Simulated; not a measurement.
A geometry optimisation was started from the structure below. TeCl4 (intended: SMILES Cl[Te](Cl)(Cl)Cl), all coordinates scaled by 1.25.

```xyz
5

Te    -0.0270     0.0014     0.8541
Cl     1.4888    -1.8458    -0.7771
Cl     2.3534     1.8860     0.4876
Cl    -1.4321     1.8357    -0.8868
Cl    -2.3830    -1.8773     0.3221
```
Charge 0, spin multiplicity 1.

Problem. Does this structure survive relaxation with B3LYP (VWN5)/def2-TZVP with def2 ECPs, restricted, and what comes out?

Solution. After 8 energy evaluations the energy has fallen by 99.2 kcal/mol and the intended bonds are there. Against the start: Newly counted as bonds: Te1–Cl2 (2.89 → 2.33 Å), Te1–Cl3 (3.06 → 2.47 Å), Te1–Cl4 (2.89 → 2.33 Å), Te1–Cl5 (3.06 → 2.47 Å). The end point (C2v): minimum.

Final geometry:
```xyz
5

Te    -0.0210     0.0012     0.5832
Cl     1.1450    -1.4034    -0.8640
Cl     1.9106     1.5366     0.6813
Cl    -1.0795     1.3998    -0.9497
Cl    -1.9549    -1.5342     0.5491
```

Bonds are judged by distance (1.2 times the sum of covalent radii, 1.32 for bridging hydrogen, 1.5 where pieces are held stiffly; atoms across a flat four-ring of two O, N, S or halogen bridges, and doubly bridged s-block atoms, are not joined).
